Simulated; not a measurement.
Two isomers of CH6BClSi: A = `CB([SiH3])Cl`, B = `BC([SiH3])Cl`.

Program: an electronic-structure code. Geometries: PBE0-D4/def2-TZVP. ΔE: electronic, gas phase. CCSD(T)/CBS adds triple-zeta CCSD(T) − MP2 to the extrapolated MP2 energy (def2 sets, frozen cores). Functionals use def2-TZVPP. B3LYP here is the variant with VWN-RPA as its local correlation; programs differ in this.

Question: Which isomer does CCSD(T)/CBS put lower? Give the gap. (An estimate is asked.)

Answer: the program gave: A, by 35.5 kcal/mol.

Question: Give E(B) − E(A) in kcal/mol with BLYP-D4, MP2/def2-TZVPP, ωB97M-V, CCSD(T)/def2-SVP, B2PLYP, PBE-D4, B3LYP-D4. (Estimate.)

Answer: The calculation gave: BLYP-D4 35.4, MP2/def2-TZVPP 35.4, ωB97M-V 34.9, CCSD(T)/def2-SVP 40.4, B2PLYP 35.9, PBE-D4 37.5, B3LYP-D4 35.7. None reverses the order clearly.

Question: Does the order hold for the free energy at 298.15 K (harmonic terms from PBE0-D4)? (Best estimate.)

Answer: The calculation gave: Yes: G(B) − G(A) = +35.7 kcal/mol. Modes under 60 cm⁻¹, often nearly free rotors, make the harmonic entropy too high.

Largest T1 diagnostic: 0.012.

Leaving LDA and LC-ωPBE aside and taking each functional with its dispersion term where it has one, the values, not all of them listed here, spread over 4.5 kcal/mol, from ωB97M-V to B97M-V. At CCSD(T), def2-SVP lies +4.8 kcal/mol from the extrapolated value and def2-TZVPP +0.5 kcal/mol.

Wall times of runs on species here (10 atoms): BLYP-D4/def2-TZVPP single point (2 runs), 2.9 to 4.9 s each; LC-wPBE/def2-TZVPP single point, 6.5 s; wB97M-V/def2-TZVPP single point (2 runs), 20 to 25 s each; PBE0-D4/def2-TZVP vibrational analysis (2 runs), 4.4 to 7.9 min each. They ran on 2 threads of Intel Xeon Platinum 8259CL (where recorded). Some hosts were shared with other jobs. The program was a development build.
